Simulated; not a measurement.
Reaction (ligand exchange at a Zn–C bond): `[CH3][Zn][CH2][AlH2]` + `C#CO` → `C#C[O][Zn][CH3]` + `[CH3][AlH2]`

Program: an electronic-structure code. Geometries: PBE0-D4/def2-TZVP. ΔE: electronic, gas phase. CCSD(T)/CBS adds triple-zeta CCSD(T) − MP2 to the extrapolated MP2 energy (def2 sets, frozen cores). This one scheme is used for every species. DFT in def2-TZVPP. B3LYP here is the variant with VWN-RPA as its local correlation; programs differ in this. Scalar relativity is left out up to krypton. Each species was taken in one conformer, which may not be the lowest.

`[CH3][Zn][CH2][AlH2]`:

Cartesian coordinates in Å:
```
C 1.164 2.159 0.687
Zn 0.295 0.663 -0.193
C -0.576 -0.829 -1.093
Al -1.074 -2.233 0.118
H 0.580 3.076 0.568
H 2.157 2.336 0.268
H 1.279 1.971 1.758
H 0.147 -1.165 -1.846
H -1.443 -0.386 -1.599
H -0.044 -3.393 0.478
H -2.485 -2.200 0.856
```

`C#CO`:

```xyz
5

C    -1.036   -0.222   -0.341
C     0.127   -0.082   -0.088
O     1.406    0.020    0.130
H    -2.068   -0.342   -0.561
H     1.571    0.626    0.861
```

`C#C[O][Zn][CH3]`:

```xyz
9

C     2.127   -0.380   -2.397
C     1.893   -0.124   -1.244
O     1.665    0.150   -0.015
Zn   -0.018    0.158    0.665
C    -1.751    0.195    1.481
H     2.357   -0.601   -3.410
H    -2.462   -0.363    0.870
H    -1.710   -0.258    2.473
H    -2.101    1.223    1.577
```

`[CH3][AlH2]`:

Z-matrix (Å, degrees):
```
C
Al 1 1.950
H 1 1.093 2 112.5
H 1 1.093 2 112.6 3 123.1
H 1 1.097 2 109.5 3 -118.4
H 2 1.590 1 120.6 3 29.8
H 2 1.590 1 120.6 3 -151.5
```

```tsv
level	ΔE (eV)
LDA (SPW92)	-0.65
B3LYP-D4	-0.84
LC-ωPBE	-0.78
CCSD(T)/def2-TZVPP	-0.79
```

(1) What does CCSD(T)/CBS give? (An estimate is asked.)

Largest T1 diagnostic among the species: 0.016.

## Answers

(1) Computed: -0.79 eV. The listed levels differ from it by 0.14, -0.05, 0.01, 0.00 eV.

From BLYP to BHLYP (50 % exact exchange), in def2-TZVPP and without D4, ΔE moves by −0.06 eV. Leaving LDA and LC-ωPBE aside and taking each functional with its dispersion term where it has one, the values, not all of them listed here, spread over 0.17 eV, from BHLYP-D4 to PBE-D4. LDA lies +0.09 eV from PBE without D4. In def2-TZVPP, CCSD(T) changes the Hartree–Fock value by +0.27 eV (the triples alone add +0.03 eV) and MP2 changes it by +0.29 eV.

CCSD(T)/CBS has its own doubt, a few kJ/mol, so smaller differences from it don't rank the levels.

Wall times of runs on species here (5 to 11 atoms): PBE-D4/def2-TZVPP single point (4 runs), 0.5 to 4.2 s each on 2 to 4 threads; PBE0-D4/def2-TZVPP single point (4 runs), 0.45 to 6 s each on 2 to 4 threads; LC-wPBE/def2-TZVPP single point (3 runs), 0.55 to 4.3 s each on 2 to 4 threads; B3LYP-D4/def2-TZVPP single point (4 runs), 0.65 to 8.5 s each on 2 to 4 threads; PBE0-D4/def2-TZVP relaxation (4 runs), 3.5 to 24 s each on 2 to 4 threads, plus one NVIDIA H100 GPU for 2 of the runs; PBE0-D4/def2-TZVP vibrational analysis (4 runs), 10 to 68 s each on 2 to 4 threads, plus one NVIDIA H100 GPU for 2 of the runs. They ran on AMD EPYC 7R13 or Arm Neoverse V2 (where recorded). Some hosts and some GPUs were shared with other jobs. The program was a development build.
